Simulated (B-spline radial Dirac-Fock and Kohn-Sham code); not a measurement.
These are calculated numbers from a B-spline atomic structure program; the model is configuration-average Dirac-Fock orbitals.

Q: This computed X-ray form factor belongs to an atom or ion in its tabulated ground configuration. Which?

```
sin θ/λ (Å⁻¹)      f₀
         0.05  19.926
         0.15  19.351
          0.3  17.599
         0.45  15.225
          0.8  10.008
            1   8.110
          1.1   7.447
          1.2   6.927
          2.5   3.389
```

A: Ge¹²⁺, with 20 electrons in [Ar] 3d2. f₀ tends to the number of electrons as s goes to zero, which the first rows give only roughly, and the rate of fall reflects the nuclear charge, 32.

Q: This computed X-ray form factor belongs to an atom or ion in its tabulated ground configuration. Which?

```tsv
sin θ/λ (Å⁻¹)	f₀
0.05	15.995
0.08	15.987
0.15	15.953
0.24	15.881
0.31	15.802
0.39	15.689
1.25	13.253
1.99	10.475
2.51	8.795
```

A: W⁵⁸⁺, with 16 electrons in [Ne] 3s2 3p4. f₀ tends to the number of electrons as s goes to zero, which the first rows give only roughly, and the rate of fall reflects the nuclear charge, 74.

Q: This computed X-ray form factor belongs to an atom or ion in its tabulated ground configuration. Which?

```tsv
sin θ/λ (Å⁻¹)	f₀
0.2	55.141
0.4	52.676
0.8	44.306
0.9	41.833
1.1	36.838
1.4	29.908
1.6	26.008
4	10.388
6	5.963
```

A: Md⁴⁵⁺, with 56 electrons in [Kr] 4d10 4f10. f₀ tends to the number of electrons as s goes to zero, which the first rows give only roughly, and the rate of fall reflects the nuclear charge, 101.

Q: This computed X-ray form factor belongs to an atom or ion in its tabulated ground configuration. Which?

```
sin θ/λ (Å⁻¹)      f₀
          0.3  39.036
          0.4  38.314
         0.45  37.886
          0.8  33.937
          1.1  29.830
            2  19.318
            4   9.655
            5   7.021
            6   5.565
```

A: Bk⁵⁷⁺, with 40 electrons in [Kr] 4d4. f₀ tends to the number of electrons as s goes to zero, which the first rows give only roughly, and the rate of fall reflects the nuclear charge, 97.
